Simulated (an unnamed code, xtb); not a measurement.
**C3H5B2FO: which of two isomers lies lower**

Structure I: `CC#CBOBF`, a singlet. Structure II: `C=C1CBOB1F`, a singlet. Both are isolated molecules in the gas phase, relaxed with PBE-D3(BJ)/def2-SVP; the shapes shown needn't be the lowest conformers.

I (Å):

| atom | x (Å) | y (Å) | z (Å) |
| --- | --- | --- | --- |
| C | -0.8265 | 0.1379 | -3.2087 |
| C | -0.8544 | -0.4618 | -1.8866 |
| C | -0.8758 | -0.9684 | -0.7625 |
| B | -0.9657 | -1.6095 | 0.6140 |
| B | 1.1442 | -1.5566 | 2.2919 |
| F | 2.0420 | -2.5463 | 2.3041 |
| O | 0.1076 | -1.6292 | 1.4447 |
| H | -1.3583 | 1.1130 | -3.2060 |
| H | -1.3325 | -0.5104 | -3.9546 |
| H | 0.2113 | 0.3206 | -3.5571 |
| H | -1.9954 | -2.1255 | 1.0121 |
| H | 1.2790 | -0.6161 | 3.0472 |

II (Å):

```xyz
12

C    -2.3775    0.9985   -0.5624
C    -1.8730   -0.1617   -0.0912
C    -1.9081   -0.6888    1.3386
B    -1.1515   -2.0772    1.2155
B    -1.1187   -1.2627   -0.9049
F    -0.8221   -1.2916   -2.2013
O    -0.7370   -2.3284   -0.0858
H    -2.2834    1.2635   -1.6290
H    -2.8990    1.7255    0.0848
H    -1.4094   -0.0118    2.0694
H    -2.9418   -0.8185    1.7337
H    -0.9088   -2.8960    2.0796
```

Q: Estimate which is lower in electronic energy at CCSD(T)/def2-SVP + ΔMP2/def2-TZVPP, and by roughly how much.

A: The CCSD(T)/def2-SVP + ΔMP2/def2-TZVPP calculation puts structure II lower, by 28.4 kcal/mol.

The same difference at several levels:

```json
{"level": "GFN2-xTB", "geometry": "GFN2-xTB", "E(II) − E(I) (kcal/mol)": "−2.8", "departure from the last row (kcal/mol)": "+25.6", "job, with rough time for the two": "optimisation"}
{"level": "HF/STO-3G", "geometry": "GFN2-xTB", "E(II) − E(I) (kcal/mol)": "−37.3", "departure from the last row (kcal/mol)": "−8.9", "job, with rough time for the two": "single point, 0.44 s"}
{"level": "r2SCAN-D4/def2-SVP", "geometry": "GFN2-xTB", "E(II) − E(I) (kcal/mol)": "−31.1", "departure from the last row (kcal/mol)": "−2.7", "job, with rough time for the two": "single point, 5.3 s"}
{"level": "PBE-D3(BJ)/def2-SVP", "geometry": "PBE-D3(BJ)/def2-SVP", "E(II) − E(I) (kcal/mol)": "−29.9", "departure from the last row (kcal/mol)": "−1.5", "job, with rough time for the two": "optimisation, 41 s"}
{"level": "HF/def2-SVP", "geometry": "PBE-D3(BJ)/def2-SVP", "E(II) − E(I) (kcal/mol)": "−25.2", "departure from the last row (kcal/mol)": "+3.2", "job, with rough time for the two": "part of the CCSD(T) run"}
{"level": "MP2/def2-SVP", "geometry": "PBE-D3(BJ)/def2-SVP", "E(II) − E(I) (kcal/mol)": "−26.4", "departure from the last row (kcal/mol)": "+2.0", "job, with rough time for the two": "part of the CCSD(T) run"}
{"level": "CCSD(T)/def2-SVP", "geometry": "PBE-D3(BJ)/def2-SVP", "E(II) − E(I) (kcal/mol)": "−28.3", "departure from the last row (kcal/mol)": "+0.1", "job, with rough time for the two": "single point"}
{"level": "CCSD(T)/def2-SVP + ΔMP2/def2-TZVPP", "geometry": "PBE-D3(BJ)/def2-SVP", "E(II) − E(I) (kcal/mol)": "−28.4", "departure from the last row (kcal/mol)": "", "job, with rough time for the two": "single point, 77 s"}
```

As drawn, II has 1 C=C, 1 C–B, 1 C–H in place of 1 C≡C, 1 B–H. Structure I has no ring, II a 5-membered ring.

The levels shown agree on the order. The largest departure from CCSD(T)/def2-SVP + ΔMP2/def2-TZVPP is that of GFN2-xTB, 25.6 kcal/mol. A small imaginary or near-zero mode remains, so no thermal terms are given. The last row adds to CCSD(T) the change of the MP2 difference between the two basis sets, here −0.1 kcal/mol.

The correlated steps freeze 7 core orbitals. Codes used: unnamed code, xtb 6.7.1; the last row on 2 threads of Arm Neoverse V1 on a shared host.
